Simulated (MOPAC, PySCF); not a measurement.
C$_{3}$H$_{8}$Si, SMILES `C=C[SiH2]C` (C–C–Si–C torsion 120°), neutral singlet in the gas phase. 

Cartesian coordinates (Å):
```xyz
12

C     -2.1176    -0.6602     0.2522
C     -0.9662    -0.2229     0.7550
Si     0.2571     0.7874    -0.2191
C      1.9096    -0.0802    -0.3554
H     -2.4127    -0.4392    -0.7700
H     -2.8177    -1.2542     0.8335
H     -0.7326    -0.4798     1.7881
H     -0.3245     1.0236    -1.5703
H      0.4570     2.1081     0.4436
H      2.3342    -0.2622     0.6348
H      1.8003    -1.0428    -0.8597
H      2.6218     0.5248    -0.9212
```
Charge 0, multiplicity 1.

All levels are single points at this geometry (PBE0-D3(BJ)/def2-TZVP); Pople sets use spherical d functions. Orbital energies aren't observables, and empty levels follow the basis.

B3LYP/3-21G in PySCF gives HOMO (eV) = -7.36.

Problem. Estimate the HOMO (eV) from each of these levels: PBE-D3(BJ)/def2-TZVP in PySCF; PBE0-D3(BJ)/def2-TZVP in PySCF; ωB97X-D3(BJ)/def2-TZVP in PySCF; B3LYP/6-311+G** in PySCF; M06-2X/6-31G* in PySCF; SVWN5/6-31G* in PySCF; HF/3-21G in PySCF; HF/6-31G* in PySCF; AM1 in MOPAC; PM3 in MOPAC; PM6 in MOPAC; PM7 in MOPAC.

Solution. 
| level | HOMO (eV) |
|---|---|
| PBE-D3(BJ)/def2-TZVP in PySCF | -6.72 |
| PBE0-D3(BJ)/def2-TZVP in PySCF | -7.84 |
| ωB97X-D3(BJ)/def2-TZVP in PySCF | -10.25 |
| B3LYP/6-311+G** in PySCF | -7.62 |
| M06-2X/6-31G* in PySCF | -8.81 |
| SVWN5/6-31G* in PySCF | -6.53 |
| HF/3-21G in PySCF | -10.19 |
| HF/6-31G* in PySCF | -10.10 |
| AM1 in MOPAC | -10.33 |
| PM3 in MOPAC | -9.96 |
| PM6 in MOPAC | -10.30 |
| PM7 in MOPAC | -10.57 |
